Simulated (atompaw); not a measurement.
# Logarithmic derivatives: holmium, PAW (atompaw)

```json
{"Element": "holmium (Ho)", "Generator": "atompaw 4.2.0.5", "Type": "PAW", "Functional": "PBE", "Relativity": "scalar-relativistic", "Frozen core": "[Kr] 4d10 5s2", "Valence charge": "19", "Reference configuration": "4f10 5p6 5d0 6s0 6p0 (charge +3)", "Partial waves": "6s (bound, empty); 6s channel at -0.95 Ry; 5p (bound); 6p (bound, empty); 5d (bound, empty); 5d channel at 1 Ry; 4f (bound); 4f channel at -2.05 Ry", "Local potential": "troulliermartins scheme with l = 4 at 0 Ry, radius 2.95 bohr", "Core correction": "smooth core density matched at 2.85 bohr", "Augmentation charge": "sinc compensation charge, radius 2.25 bohr; PAW radius 3.00 bohr; waves and projectors: bloechl"}
```

The phase is arctan(r·u′/u) with u = r·R(r), unwrapped; energies in Ry, scanned from -6 to 5 Ry. A pole is an energy at which the radial function vanishes at the test radius. The pseudo phase is shifted by a multiple of π to meet the all-electron one at the reference energy, and phase errors are pseudo minus all-electron; the curves can meet again beyond the range given. Levels narrower than the energy grid can be missing from the lists of poles.

```json
{"channel": "s", "radius (bohr)": "3.01", "reference energy (Ry)": "-1.72", "poles, all-electron": "-5.87, 0.06", "poles, pseudo": "-2.62, 0.07", "unbroken range about the reference energy with phases within 0.05 rad": "-2.5 to 2.1", "phase error 1 Ry above the reference energy (rad)": "+0.000"}
{"channel": "p", "radius (bohr)": "3.01", "reference energy (Ry)": "-1.29", "poles, all-electron": "-3.93, 1.34", "poles, pseudo": "-3.93, 1.29", "unbroken range about the reference energy with phases within 0.05 rad": "below 3.3", "phase error 1 Ry above the reference energy (rad)": "-0.002"}
{"channel": "d", "radius (bohr)": "3.01", "reference energy (Ry)": "-1.83", "poles, all-electron": "-1.41, 3.58", "poles, pseudo": "-1.41, 3.58", "unbroken range about the reference energy with phases within 0.05 rad": "the whole range", "phase error 1 Ry above the reference energy (rad)": "-0.000"}
{"channel": "f", "radius (bohr)": "3.01", "reference energy (Ry)": "-2.58", "poles, all-electron": "-2.58, 1.36", "poles, pseudo": "-2.58, 2.04", "unbroken range about the reference energy with phases within 0.05 rad": "below -0.6", "phase error 1 Ry above the reference energy (rad)": "+0.000"}
```

Note: ghost state, extra bound levels that the all-electron valence spectrum of the same l lacks: s at -35.6 eV. A true bound ghost makes a file unfit for plane-wave use.

Phases in the d channel:

| E (Ry) | all-electron | pseudo |
| --- | --- | --- |
| -6.00 | 1.410 | 1.410 |
| -5.52 | 1.400 | 1.400 |
| -5.04 | 1.387 | 1.387 |
| -4.56 | 1.371 | 1.371 |
| -4.08 | 1.350 | 1.350 |
| -3.60 | 1.318 | 1.318 |
| -3.12 | 1.266 | 1.266 |
| -2.64 | 1.151 | 1.151 |
| -2.16 | 0.559 | 0.559 |
| -1.68 | -1.373 | -1.373 |
| -1.20 | -1.647 | -1.647 |
| -0.72 | -1.769 | -1.769 |
| -0.24 | -1.901 | -1.901 |
| 0.24 | -2.164 | -2.164 |
| 0.72 | -3.036 | -3.036 |
| 1.20 | -4.114 | -4.114 |
| 1.68 | -4.434 | -4.434 |
| 2.16 | -4.561 | -4.561 |
| 2.64 | -4.630 | -4.630 |
| 3.12 | -4.677 | -4.678 |
| 3.60 | -4.714 | -4.714 |
| 4.08 | -4.746 | -4.747 |
| 4.56 | -4.777 | -4.779 |

Cost: the atompaw run behind this needed 21 s of wall time on one thread (processor not recorded).
